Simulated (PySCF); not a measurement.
Spectra and structures to be paired. Computed with TDDFT CAM-B3LYP/def2-SVPD, vertical, gas phase, core orbitals frozen in the response in PySCF. Geometries: PBE0-D3(BJ)/def2-SVP; one conformer of each isolated species. Triplets are in the Tamm–Dancoff approximation. Relativistic effects are left out although some hold elements past zinc. Ions are computed without counter-ions or solvent.

A. `OCC1C=C1`
B. `FC1C[NH2+]C1`
C. `C=C=COC`
D. `[H][Ge]([H])([H])[N]=C=O`
E. `C(SCC)CB(O)O`

Lowest singlet levels (six at most, fewer where fewer were computed) with oscillator strengths:

1. 171 nm (f 0.001 summed over 2 states); 169 nm (f 0.000); 165 nm (f 0.007 summed over 2 states); 158 nm (f 0.054 summed over 2 states); 145 nm (f 0.026 summed over 2 states); 141 nm (f 0.414); T1 6.64 eV
2. 264 nm (f 0.001); 195 nm (f 0.017); 185 nm (f 0.291); 184 nm (f 0.019); 176 nm (f 0.010); 167 nm (f 0.423); T1 4.20 eV
3. 142 nm (f 0.022); 134 nm (f 0.004); 131 nm (f 0.000); 126 nm (f 0.015); 125 nm (f 0.000); 124 nm (f 0.020); T1 8.49 eV
4. 203 nm (f 0.039); 194 nm (f 0.019); 179 nm (f 0.008); 169 nm (f 0.004); 167 nm (f 0.028); 165 nm (f 0.014); T1 4.06 eV
5. 212 nm (f 0.000); 195 nm (f 0.056); 185 nm (f 0.009); 175 nm (f 0.019); 165 nm (f 0.005); 162 nm (f 0.025)

Task: Match each spectrum to its molecule.

Result: 1 = D, 2 = C, 3 = B, 4 = A, 5 = E.
- A: S1 at 6.11 eV, HOMO→LUMO (87%); Löwdin shares by element: HOMO carbon 59% or more, oxygen 16% (atoms not listed hold the other 25%); LUMO carbon 72% or more, hydrogen 8% or more (atoms not listed hold the other 20%); HOMO -8.67 and LUMO 0.75 eV.
- B: S1 at 8.71 eV, HOMO→LUMO (89%); Löwdin shares by element: HOMO carbon 53%, fluorine 37%; LUMO hydrogen 37% or more, nitrogen 16%, carbon 11% or more (atoms not listed hold the other 36%); HOMO -16.18 and LUMO -4.19 eV; point group Cs, 2 of its 6 listed states under f = 0.0005.
- C: S1 at 4.69 eV, HOMO→LUMO (87%), HOMO→LUMO+1 (9%); Löwdin shares by element: HOMO carbon 61% or more, oxygen 27%; LUMO carbon 73% (atoms not listed hold the other 27%); HOMO -7.82 and LUMO 0.93 eV.
- D: S1 at 7.25 eV, HOMO-1/HOMO→LUMO+1 (≥42%), HOMO-1/HOMO→LUMO (≥42%); Löwdin shares by element: HOMO (one of a set within 0.03 eV) nitrogen 39%, oxygen 28%, carbon 14%, germanium 9%; LUMO germanium 57%, hydrogen 28% (atoms not listed hold the other 16%); HOMO -9.81 and LUMO 0.60 eV; point group C3v, 3 of its 10 listed states under f = 0.0005.
- E: S1 at 5.86 eV, HOMO→LUMO+1 (75%); Löwdin shares by element: HOMO sulfur 63%, carbon 16% or more, oxygen 5% or more (atoms not listed hold the other 17%); LUMO boron 41%, oxygen 14%, sulfur 5% (atoms not listed hold the other 39%); HOMO -8.16 and LUMO 0.75 eV.

A slash joins orbitals within 0.01 eV of each other, whose weights are summed (≥ marks a lower bound).

Cost: 5 timed runs behind this (TDDFT CAM-B3LYP/def2-SVPD; inputs of 7 to 19 atoms) took 9 s to 1.8 min of wall time each (median 58 s), on one thread of Intel Xeon Platinum 8488C (where recorded). Some hosts were shared with other jobs.
